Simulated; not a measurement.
Reactions of C₂H₆F₂GeS, SMILES `C[S][Ge]([CH3])([F])[F]`.

Program: an electronic-structure code. Geometries: PBE0-D4/def2-TZVP. ΔE: electronic, gas phase. CBS: MP2 limit from def2 TZ/QZ plus the TZ coupled-cluster correction, frozen cores. This one scheme is used for every species. Functionals use def2-TZVPP. Triplets are unrestricted, without spin–orbit coupling. For Ge outer-core shells are correlated without core-valence functions, which leaves a few kJ/mol of doubt a bond. Scalar relativity is left out up to krypton. One conformer a species, not always the lowest.

```csv
reaction,CCSD(T)/def2-SVP (kJ/mol),PBE-D4 (kJ/mol)
`C[S][Ge]([CH3])([F])[F]` + H₂ → `[CH3][GeH]([F])[F]` + CH₃SH,22,40
`C[S][Ge]([CH3])([F])[F]` → `C[S][GeH]([F])[F]` + `[CH2]` (triplet),459,491
`C[S][Ge]([CH3])([F])[F]` → `CF` + `C[S][Ge][F]`,206,185
`C[S][Ge]([CH3])([F])[F]` + `C[CH2][ZnH]` → `[CH3][Ge]([CH3])([F])[F]` + `CS[CH2][ZnH]`,47,35
```

Question: Give the CCSD(T)/CBS values in the same order. (Best estimate.)

Answer: The calculation gave: 34, 489, 214, 30 kJ/mol.

Largest T1 diagnostic: 0.015, for `C[S][Ge][F]`.

Wall times of runs on species here: PBE0-D4/def2-TZVP vibrational analysis (11 runs), 0.15 s to 2.1 min each. They ran on 2 to 4 threads of various AMD EPYC, Arm Neoverse and Intel Xeon processors (where recorded), plus one NVIDIA H100 GPU for one of the runs. Some shared hosts and GPUs; development build.
